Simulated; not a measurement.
`N#[C][Ge]([F])([F])[Cl]` + CH₃OH → `COC#N` + `[F][GeH]([F])[Cl]` at 500 K and 1 bar (substitution at a C–Ge bond).

Calculated with an electronic-structure code (gas phase, PBE0-D4/def2-TZVP geometries, no zero-point term in ΔE). CCSD(T)/CBS adds triple-zeta CCSD(T) − MP2 to the extrapolated MP2 energy (def2 sets, frozen cores). This one scheme is used for every species. For Ge outer-core shells are correlated without core-valence functions, which leaves a few kJ/mol of doubt a bond. Scalar relativity is left out up to krypton.

```csv
species,CCSD(T)/CBS energy (Eh),H − E (kJ/mol),S (J/(mol·K))
`N#[C][Ge]([F])([F])[Cl]`,-2828.32527,82.0,418.9
CH₃OH,-115.61712,157.0,265.4
`COC#N`,-207.72673,162.6,319.7
`[F][GeH]([F])[Cl]`,-2736.19042,70.0,357.9
```

H − E and S are ideal-gas, rigid-rotor, harmonic terms from PBE0-D4/def2-TZVP. 1 Eh = 2625.50 kJ/mol, R = 8.31446 J/(mol·K).

Q: By hand: ΔE, ΔH, ΔS and ΔG.

A: ΔE = (-207.72673) + (-2736.19042) − (-2828.32527) − (-115.61712) = 0.02524 Eh = 66.3 kJ/mol. Δ(H − E) = 162.6 + 70.0 − 82.0 − 157.0 = -6.4, so ΔH = 59.9 kJ/mol. ΔS = 319.7 + 357.9 − 418.9 − 265.4 = -6.7 J/(mol·K). ΔG = 59.9 − 500 × (-6.7)/1000 = 63.2 kJ/mol.

Q: By hand: the equilibrium constant, and the temperature at which ΔG would vanish if ΔH and ΔS stayed fixed.

A: log₁₀ K = −ΔG/(RT ln 10) = -6.6. ΔH and −TΔS have one sign here, so there is no such temperature.

The number of gas molecules stays the same, so ΔS is small and ΔH decides. A doubt of 5 kJ/mol in ΔE shifts log₁₀ K by 0.5 here. These are equilibria of isolated gas molecules and say nothing of rates. Largest T1 diagnostic: 0.014 (customary marks: 0.02 for closed shells, 0.045 for open ones).

Wall times of runs on species here (5 to 7 atoms): PBE0-D4/def2-TZVP relaxation (4 runs), 6 to 24 s each; PBE0-D4/def2-TZVP vibrational analysis (4 runs), 29 to 58 s each. They ran on 2 to 4 threads of Intel Xeon 6975P-C or Intel Xeon Platinum 8581C (where recorded). Some hosts were shared with other jobs. The program was a development build.
